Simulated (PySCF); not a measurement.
Someone meant to run M062X/pcseg-1 (PySCF) on HGa, charge -1, doublet, at a GFN2-xTB geometry (such geometries of metal compounds can be far from the true shape) (a state made from the parent by changing its charge; the spin is typed, not shown lowest) (in this run its highest filled SCF level lies above zero, so its values depend strongly on the basis, on diffuse functions most of all).

PySCF was given this input:
```python
from pyscf import gto, scf, dft

mol = gto.Mole()
mol.atom = '''
    Ga   -0.00000000   -0.00000000   -0.04040855
    H     0.00000000    0.00000000    1.25266497
'''
mol.basis = 'pcseg-1'
mol.charge = -1
mol.spin = 1
mol.verbose = 4
mol.build()

mf = dft.UKS(mol)
mf.xc = 'm062x'
mf.disp = 'd3-bj'
mf.kernel()
```

Output, abridged:

```
number of NR pGTOs = 89
number of NR cGTOs = 32
basis = pcseg-1
ecp = {}

******** <class 'pyscf.dft.uks.UKS'> ********
method = UKS
initial guess = minao
damping factor = 0
level_shift factor = 0
DIIS = <class 'pyscf.scf.diis.CDIIS'>
diis_start_cycle = 1
diis_space = 8
diis_damp = 0
SCF conv_tol = 1e-09
SCF conv_tol_grad = None
SCF max_cycles = 50
direct_scf = True
direct_scf_tol = 1e-13
number electrons alpha = 17  beta = 16
XC library pyscf.dft.libxc version 7.1.2
    S. Lehtola, C. Steigemann, M. J. T. Oliveira, and M. A. L. Marques,  SoftwareX 7, 1–5 (2018)
XC functionals = m062x
    Y. Zhao and D. G. Truhlar,  Theor. Chem. Acc. 120, 215 (2008)
    Y. Zhao and D. G. Truhlar,  Theor. Chem. Acc. 120, 215 (2008)
radial grids:
    Treutler-Ahlrichs [JCP 102, 346 (1995); DOI:10.1063/1.469408] (M4) radial grids

becke partition: Becke, JCP 88, 2547 (1988); DOI:10.1063/1.454033
pruning grids: <function nwchem_prune>
grids dens level: 3
symmetrized grids: False
atomic radii adjust function: <function treutler_atomic_radii_adjust>
small_rho_cutoff = 0
Set gradient conv threshold to 3.16228e-05
tot grids = 30712
Traceback (most recent call last):
  File "input.py", line 17, in <module>
    mf.kernel()
  File "<string>", line 2, in kernel
  File "site-packages/pyscf/scf/hf.py", line 2099, in scf
  File "site-packages/pyscf/scf/hf.py", line 133, in kernel
  File "site-packages/pyscf/scf/hf.py", line 311, in energy_tot
  File "site-packages/pyscf/scf/dispersion.py", line 256, in check_disp
ValueError: Unknown dispersion version d3-bj.
```

Problem. Diagnose this run.

Solution. The dispersion key is misspelt. The program stops before any SCF cycle: `ValueError: Unknown dispersion version d3-bj.`. Mend: drop it, as the mended run does. The key is spelt d3bj, but M06-2X has no standard D3(BJ) parameters; its D3 correction uses zero damping (d3zero).
```diff
 mf.xc = 'm062x'
-mf.disp = 'd3-bj'
 mf.kernel()
```
The mended run converges to -1925.13430 Eh.
